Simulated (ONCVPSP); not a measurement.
**americium ONCV: all-electron and pseudo phase curves**

Am (Z = 95), optimised norm-conserving Vanderbilt (ONCV), made with ONCVPSP 4.0.1 (LDA (Perdew-Zunger), scalar-relativistic). Core [Xe] 4f14 5d10, reference 5f7 6s2 6p6 7s1.5 (charge +0.5). Waves: 6s+7s: rc 2.25 bohr, ncon 4, nbas 8, qcut 6.5 1/bohr, 2 projectors; 6p: rc 2.30 bohr, ncon 3, nbas 7, qcut 6.6 1/bohr, 2 projectors, debl 0.7 Ha; d scattering state at 0.24 Ha: rc 2.00 bohr, ncon 4, nbas 9, qcut 4.3 1/bohr, 3 projectors, debl 1.6 Ha; 5f: rc 1.65 bohr, ncon 4, nbas 9, qcut 10.9 1/bohr, 2 projectors, debl 2.8 Ha. Local part: polynomial inside 1.25 bohr (lpopt 5, dvloc0 1 Ha). Core correction: Teter function fitted to the true core (icmod 2), fcfact 0.3.

In the p channel the program set the typed energies aside and used -0.959, 0.250 Ha. In the d channel the program set the typed energies aside and used 0.050, 1.650, 3.250 Ha.

The phase is arctan(r·R′/R) of the radial function R(r), unwrapped; energies in Ha, scanned from -3 to 5 Ha. A pole is an energy at which the radial function vanishes at the test radius. The pseudo phase is shifted by a multiple of π to meet the all-electron one at the reference energy, and phase errors are pseudo minus all-electron; the curves can meet again beyond the range given. Levels narrower than the energy grid can be missing from the lists of poles.

| channel | radius (bohr) | reference energy (Ha) | poles, all-electron | poles, pseudo | unbroken range about the reference energy with phases within 0.05 rad | phase error 1 Ha above the reference energy (rad) |
| --- | --- | --- | --- | --- | --- | --- |
| s | 2.28 | -0.24 | -1.78, 3.53 | -1.78, 3.48 | the whole range | -0.001 |
| p | 2.34 | -0.96 | -0.46, 4.74 | -0.46, 1.62, 4.79 | below 1.4 | -0.000 |
| d | 2.03 | 0.05 | 2.27 | 2.27 | below 4.8 | -0.000 |
| f | 1.67 | -0.21 | 0.53 | 0.53 | the whole range | +0.000 |

Note: ghosts flagged at negative energy: s at -123.7 eV; GHOST(+) flagged for p at 44.3 eV, d at 155.0 eV. A true bound ghost makes a file unfit for plane-wave use.

Phases in the p channel:

| E (Ha) | all-electron | pseudo |
| --- | --- | --- |
| -2.98 | 1.296 | 1.296 |
| -2.54 | 1.240 | 1.240 |
| -2.10 | 1.131 | 1.131 |
| -1.66 | 0.804 | 0.804 |
| -1.22 | -0.693 | -0.693 |
| -0.78 | -1.420 | -1.420 |
| -0.34 | -1.610 | -1.610 |
| 0.10 | -1.726 | -1.726 |
| 0.54 | -1.852 | -1.852 |
| 0.98 | -2.080 | -2.082 |
| 1.42 | -2.759 | -2.838 |
| 1.86 | -3.925 | -6.965 |
| 2.30 | -4.343 | -7.465 |
| 2.74 | -4.498 | -7.630 |
| 3.18 | -4.578 | -7.714 |
| 3.62 | -4.629 | -7.766 |
| 4.06 | -4.667 | -7.804 |
| 4.50 | -4.697 | -7.835 |
| 4.94 | -4.724 | -7.863 |

The phases are scanned on a grid, which can step over a narrow ghost, so a range of agreement may be shorter than given.

Run time: the ONCVPSP run behind this needed 6.9 s of wall time on one thread (processor not recorded).
